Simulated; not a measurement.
`O=[C](S)[SbH2]` + `[CH3][AlH][OH]` → `[OH][SbH2]` + `[CH3][AlH][C](=O)S`  (redistribution)

Calculated with an electronic-structure code (gas phase, PBE0-D4/def2-TZVP geometries, no zero-point term in ΔE). CCSD(T)/CBS is the MP2 limit (def2-TZVPP, def2-QZVPP) plus CCSD(T) − MP2 in def2-TZVPP, frozen cores. Functionals use def2-TZVPP. B3LYP here is the variant with VWN-RPA as its local correlation; programs differ in this. Elements past krypton have def2 core potentials. For Sb outer-core shells are correlated without core-valence functions, which leaves a few kJ/mol of doubt a bond. Each species was taken in one conformer, which may not be the lowest.

| level | ΔE (kJ/mol) |
| --- | --- |
| r2SCAN-D4 | 139.3 |
| r2SCAN | 139.4 |
| B3LYP | 135.4 |
| HF/def2-TZVPP | 134.6 |
| MP2/def2-QZVPP | 145.7 |
| SCS-MP2/def2-QZVPP | 139.1 |
| HF/CBS(def2) | 131.8 |
| CCSD/CBS(def2) | 136.2 |

What does CCSD(T)/CBS give? (An estimate is asked.)

The program gave: +136.3 kJ/mol. The listed levels differ from it by 3.0, 3.1, -0.9, -1.7, 9.4, 2.8, -4.5, -0.1 kJ/mol.

Largest T1 diagnostic among the species: 0.017.

In def2-TZVPP, CCSD(T) changes the Hartree–Fock value by +5.5 kJ/mol (the triples alone add +0.2 kJ/mol) and MP2 changes it by +14.1 kJ/mol. From PBE to PBE0 (25 % exact exchange), in def2-TZVPP and without D4, ΔE moves by +3.9 kJ/mol.

CCSD(T)/CBS has its own doubt, a few kJ/mol and more with outer-core shells, so smaller differences from it don't rank the levels.

Wall times of runs on species here (5 to 10 atoms): PBE0-D4/def2-TZVPP single point (4 runs), 1.1 to 3.4 s each on 2 to 4 threads; PBE0-D4/def2-TZVP vibrational analysis (3 runs), 27 s to 1.9 min each on 2 threads. They ran on Arm Neoverse V1 or Arm Neoverse V2 (where recorded). Some hosts were shared, so the times are rough. The program was a development build.
